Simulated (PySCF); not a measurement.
HO, charge +1, triplet, geometry from GFN2-xTB (a state made from the parent by changing its charge; the spin is typed, not shown lowest). Base run: DF-B3LYP/6-31G** (PySCF).

PySCF was given this input:
```python
from pyscf import gto, scf, dft

mol = gto.Mole()
mol.atom = '''
    O    -0.000000   -0.000000   -0.116636
    H     0.000000    0.000000    0.933091
'''
mol.basis = '6-31g**'
mol.charge = 1
mol.spin = 2
mol.verbose = 4
mol.build()

mf = dft.UKS(mol)
mf.xc = 'b3lyp'
mf = mf.density_fit(auxbasis='def2-universal-jkfit')
mf.kernel()
```

The base run was repeated with changes; each row names its change, and settings that it needs were set with it.

```csv
change,basis functions,E (Eh),HOMO (eV)
base,19,-75.25123,-25.06
basis = STO-3G,6,-74.28754,-24.44
basis = 6-31G,(withheld),(withheld),(withheld)
basis = def2-SV(P),(withheld),(withheld),-25.11
basis = 6-31+G*,20,-75.24667,-25.11
basis = aug-pcseg-1,(withheld),(withheld),(withheld)
"basis = 6-311+G(2d,p)",(withheld),(withheld),(withheld)
basis = def2-TZVP,37,-75.28344,-25.06
basis = pc-2,44,-75.28465,-25.07
basis = pcseg-2,44,-75.28273,-25.07
basis = def2-TZVPP,45,-75.28455,-25.06
basis = aug-cc-pVTZ,69,-75.28145,-25.07
basis = cc-pVQZ,85,-75.28670,-25.07
```

Q: Complete the blanks.

A: 
- basis = 6-31G, basis functions: 11
- basis = 6-31G, E (Eh): -75.23300
- basis = 6-31G, HOMO (eV): -24.88
- basis = def2-SV(P), basis functions: 16
- basis = def2-SV(P), E (Eh): -75.18222
- basis = aug-pcseg-1, basis functions: 32
- basis = aug-pcseg-1, E (Eh): -75.23828
- basis = aug-pcseg-1, HOMO (eV): -25.10
- basis = 6-311+G(2d,p), basis functions: 33
- basis = 6-311+G(2d,p), E (Eh): -75.27640
- basis = 6-311+G(2d,p), HOMO (eV): -25.08

Totals compare only among sets that treat the same electrons; sets with core potentials leave the core out.

Open shells are given as the SCF converged; they aren't shown to be the lowest states, and a large step between rows can be another state.
